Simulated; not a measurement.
No76+, 26 electrons, occupied as [Ar] 3d8.

All-electron calculation, Dirac Kohn-Sham, PBE, spin-unpolarised, spherical densities, point nucleus; open shells are shared between the two j in proportion to 2j + 1. Program: a radial shooting solver on a logarithmic mesh with Libxc functionals.

Energy parts (Ry):
part                        energy
total                  -61350.9019
kinetic                 83934.6912
electron-nucleus      -152195.4133
Hartree                  7626.3640
exchange-correlation     -716.5438

Orbitals (lengths in bohr, moments of r in powers of bohr; <r^-3> diverges for s and p1/2; r(90%) holds 90 % of the orbital's charge):
orbital  occ.  eigenvalue (Ry)  <r^-3>  r(90%)  small-component weight
1s1/2       2        -11454.92       -  0.0217                1.64e-01
2s1/2       2        -2563.434       -  0.0760                3.97e-02
2p1/2       2        -2494.769       -  0.0651                3.98e-02
2p3/2       4        -2013.200   52270  0.0805                3.21e-02
3s1/2       2        -947.0664       -   0.180                1.45e-02
3p1/2       2        -918.2212       -   0.172                1.44e-02
3p3/2       4        -796.6845   14670   0.198                1.23e-02
3d3/2     3.2        -757.0589    2658   0.174                1.21e-02
3d5/2     4.8        -733.3821    1916   0.181                1.16e-02
4s1/2       0        -480.3469       -   0.338                7.01e-03
4p1/2       0        -467.7331       -   0.333                6.93e-03
4p3/2       0        -422.8401    5707   0.368                6.20e-03

The highest occupied level is 3d5/2 at -9978.2 eV. For comparison, the ionisation energy in NIST's Atomic Spectra Database is 10060 eV (theoretical). In exact Kohn-Sham theory the highest level is minus the ionisation energy, but local and semilocal functionals leave it too shallow, through self-interaction and a potential that decays too fast; potentials with the right tail come closer.

Beside tabulated values, note that spin-unpolarised runs miss the spin-polarisation part of the exchange energy of open shells.

Cost: the calculation behind this took 0.09 s on one thread (processor not recorded).
